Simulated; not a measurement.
Values are calculated unless marked as measured or tabulated.
No, configuration [Rn] 5f14 7s2 (the NIST ground configuration). Code: a radial shooting solver on a logarithmic mesh with Libxc functionals. Model: scalar-relativistic Kohn-Sham, PBE, spin-unpolarised, spherical densities, finite nucleus; Fermi nuclear charge, rms radius 5.9 fm (estimated from 0.836 A^(1/3) + 0.57 fm); hard spherical wall at 8 bohr.

Normalised radial functions P(r) = r R(r), r in bohr:

```
   r/bohr * 6s, o 5f, + 7s (the largest magnitude, 1.03, reaches the edge; | marks zero, & curves that meet)
 0.001061                             o+ *
 0.001449                             o+ *
 0.001964                             o+ *
 0.002684                             o+  *
 0.003637                             o+  *
 0.004969                             o+  *
 0.006734                             o+ *
   0.0092                             o+*
  0.01247                             &
   0.0169                           *+o
  0.02309                        *   +o
  0.03129                       *   + o
  0.04274                         *  +|o
  0.05793                             + &
  0.07914                             | + o  *
   0.1073                             | +    *o
   0.1465                           *+|            o
   0.1986                  *       +  |              o
   0.2713                        *   +|         o
   0.3677                           o |  +       *
   0.5023            o                |   +         *
   0.6808  o                     *  + |
     0.93   &                  +      |
     1.26  *      o               +   |
    1.722              *  o           |    +
    2.334                       o*    |            +
    3.188                          o *|               +
    4.321                            o*            +
    5.903                             &     +
        8                             &
```

6s: eigenvalue -63.178 eV, 5 radial nodes at r = 0.0126, 0.0533, 0.138, 0.300, 0.637 bohr, <r> = 1.21 bohr, 90 % of the charge inside 1.72 bohr. 5f: eigenvalue -5.361 eV, 1 radial node at r = 0.356 bohr, <r> = 1.06 bohr, 90 % of the charge inside 1.71 bohr. 7s: eigenvalue -3.690 eV, 6 radial nodes at r = 0.0126, 0.0532, 0.137, 0.298, 0.622, 1.45 bohr, <r> = 3.57 bohr, 90 % of the charge inside 5.19 bohr.

The calculation behind this took 0.18 s of wall time on one thread (processor not recorded).
